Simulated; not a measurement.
Reactions of C3H6BClO (`BC(C)(Cl)C=O`).

Isolated molecules relaxed with PBE0-D4/def2-TZVP; ΔE leaves out vibrations. CBS: MP2 limit from def2 TZ/QZ plus the TZ coupled-cluster correction, frozen cores. This one scheme is used for every species, atoms too. For atomizations the MP2-based limit and the directly extrapolated one differ by several kJ/mol either way, and by 10 to 25 for some Ge, Se and Sn compounds, so smaller differences from it don't rank the levels. DFT in def2-TZVPP. Open shells (•) are unrestricted, without spin–orbit coupling. Spin–orbit coupling would lower the free atoms: a little for B, C, Cl, O. One conformer a species, not always the lowest. Close contacts that the SMILES don't draw, and that count in the energies: Cl···B 2.09 Å in `BC(C)(Cl)C=O`; Cl···B 2.13 Å in `BC(C)Cl`.

```csv
reaction,CCSD(T)/CBS(def2) (kJ/mol)
`BC(C)(Cl)C=O` + H₂ → `CC(Cl)C=O` + BH₃,?
`BC(C)(Cl)C=O` + H₂ → `BC(C)Cl` + `C=O`,-16
`BC(C)(Cl)C=O` + `CCNC` → `BN(C)CC` + `CC(Cl)C=O`,-134
`BC(C)(Cl)C=O` + `C[SiH](O)F` → `BO[SiH](C)F` + `CC(Cl)C=O`,-113
`BC(C)(Cl)C=O` → B• + 3 C• + Cl• + 6 H• + O•,4699
`BC(C)(Cl)C=O` + `C=C(S)Cl` → `BSC(=C)Cl` + `CC(Cl)C=O`,-76
`BC(C)(Cl)C=O` + `C[SiH2][SiH2]S` → `B[SiH](S)[SiH2]C` + `CC(Cl)C=O`,39
`BC(C)(Cl)C=O` → `C=C(Cl)BOC`,-123
`BC(C)(Cl)C=O` + `CCCO` → `BOCCC` + `CC(Cl)C=O`,?
`BC(C)(Cl)C=O` + `C#CO` → `C#COC=O` + `BC(C)Cl`,?
```

**Question.** Fill in the missing values. (An estimate is asked.)

**Answer.** The calculation gave: `BC(C)(Cl)C=O` + H₂ → `CC(Cl)C=O` + BH₃: +10.1 kJ/mol; `BC(C)(Cl)C=O` + `CCCO` → `BOCCC` + `CC(Cl)C=O`: -128.6 kJ/mol; `BC(C)(Cl)C=O` + `C#CO` → `C#COC=O` + `BC(C)Cl`: -8.3 kJ/mol.

Largest T1 diagnostic: 0.016, for `C#COC=O`.

Wall-clock times of runs on species here (2 to 15 atoms): PBE0-D4/def2-TZVPP single point (19 runs), 0.05 to 10 s each on 2 to 4 threads; CCSD(T)/def2-TZVPP single point (19 runs), 0.1 s to 19 min each on 2 to 4 threads, plus one NVIDIA H100 GPU for one of the runs. They ran on various Arm Neoverse and Intel Xeon processors (where recorded). Some hosts and some GPUs were shared, and the program was a development build.
